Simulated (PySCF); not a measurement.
**Heavy-atom effects in Au(pzH)(OH), C$_{3}$H$_{5}$AuN$_{2}$O**

Geometry:
```csv
atom,x (Å),y (Å),z (Å)
Au1,0.142,-0.030,-2.204
N2,0.077,0.066,-0.175
C3,1.019,0.368,0.716
C4,0.497,0.290,2.017
C5,-0.824,-0.083,1.849
N6,-1.027,-0.204,0.524
H7,2.020,0.628,0.377
H8,1.015,0.480,2.954
H9,-1.622,-0.267,2.564
H10,-1.873,-0.455,0.028
O11,0.160,-0.020,-4.149
H12,0.532,-0.857,-4.450
```

Calculated values (PySCF 2.14 with density-fitted X2C routines): GIAO shieldings, PBE0/pcSseg-1 (x2c-TZVPall-2c with s functions decontracted on Au), no solvent, finite nuclei, PBE0-D3(BJ)/def2-SVP geometry.

Isotropic shieldings, spin-free X2C:
```tsv
atoms	σ (ppm)
Au1	6275
O11	368.1
N2	-2.0
N6	41.6
C3	38.3
C4	72.7
C5	53.3
H7	23.49
H8	24.66
H9	23.84
H10	21.93
H12	31.60
```

Problem. What does spin–orbit coupling add to each value?

Solution. 
| atoms | place against the nearest atom past Zn | spin change | σ, full (ppm) |
| --- | --- | --- | --- |
| Au1 | itself | +5575 | 11851 |
| O11 | bonded | -6.8 | 361.3 |
| N2 | bonded | +0.5 | -1.5 |
| N6 | 2 bonds away | -0.1 | 41.4 |
| C3 | 2 bonds away | +0.8 | 39.1 |
| C4 | 3 bonds away | -1.0 | 71.7 |
| C5 | 3 bonds away | -0.1 | 53.2 |
| H7 | 3 bonds away | -0.15 | 23.34 |
| H8 | 4 bonds away | -0.05 | 24.61 |
| H9 | 4 bonds away | -0.19 | 23.66 |
| H10 | 3 bonds away | -0.12 | 21.81 |
| H12 | 2 bonds away | +0.05 | 31.66 |

Spin change: spin–orbit X2C less spin-free X2C; at a heavy nucleus it also holds the spin-dependent field terms, which shield all compounds of the element alike (a few ppm at F already). Among H and C the largest spin change is at C4 (3 bonds away): deshielded by 1.0 ppm, so its chemical shift rises against a spin-free estimate.

Problem. How much does spin–orbit coupling lower the total energy, and what happens to the HOMO–LUMO gap?

Solution. With screened-nuclear spin–orbit coupling the energy falls by 512.4 eV, nearly all of it in the cores of the heavy atoms; the gap goes from 5.27 to 5.19 eV.

Of two timed runs behind this (inputs of 12 atoms), the shorter took 2 min of wall time and the longer 8.4 min, on one thread of Arm Neoverse V1. The hosts were shared with other jobs.
